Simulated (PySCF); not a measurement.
C6H5Cl, charge -1, doublet, at the geometry of the source list (a state made from the parent by changing its charge; the spin is typed, not shown lowest).

Input for PySCF:
```python
from pyscf import gto, scf, dft, solvent

mol = gto.Mole()
mol.atom = '''
    Cl    3.04330000    0.20790000   -0.01080000
    C     1.31680000    0.09000000   -0.00560000
    C     0.55460000    1.24670000    0.00750000
    C    -0.82620000    1.14480000    0.01260000
    C    -1.43620000   -0.09840000    0.00510000
    C    -0.66290000   -1.24680000   -0.00730000
    C     0.71880000   -1.15930000   -0.01290000
    H     1.03720000    2.21190000    0.01260000
    H    -1.42550000    2.04290000    0.02240000
    H    -2.51330000   -0.17110000    0.01030000
    H    -1.13360000   -2.21840000   -0.01130000
    H     1.32700000   -2.05020000   -0.02260000
'''
mol.basis = '6-31g'
mol.charge = -1
mol.spin = 1
mol.verbose = 4
mol.build()

mf = dft.UKS(mol)
mf.xc = 'b3lyp'
mf = mf.PCM()
mf.with_solvent.method = 'IEF-PCM'
mf.with_solvent.eps = 78.3553
mf.with_solvent.lebedev_order = 41
mf.kernel()
```

Problem. Give the nuclear repulsion energy at the level PySCF with B3LYP/6-31G, IEF-PCM(water).

Solution. 317.5010 Eh

Problem. Estimate the <S^2> that B3LYP/6-31G, IEF-PCM(water) returns for this input.

Solution. 0.760

Problem. Give the total energy at the level B3LYP/6-31G, IEF-PCM(water).

Solution. -1383.569794 Ry

Problem. Predict the Mulliken (on the basis functions themselves) charges in atom order from B3LYP/6-31G, IEF-PCM(water).

Solution. Cl1 -0.01, C2 -0.30, C3 -0.20, C4 -0.24, C5 -0.15, C6 -0.24, C7 -0.20, H8 0.07, H9 0.06, H10 0.08, H11 0.06, H12 0.07

Problem. What HOMO energy does B3LYP/6-31G, IEF-PCM(water) give?

Solution. -0.40 eV

These values belong to the state on which the SCF converged, which isn't shown to be the lowest.
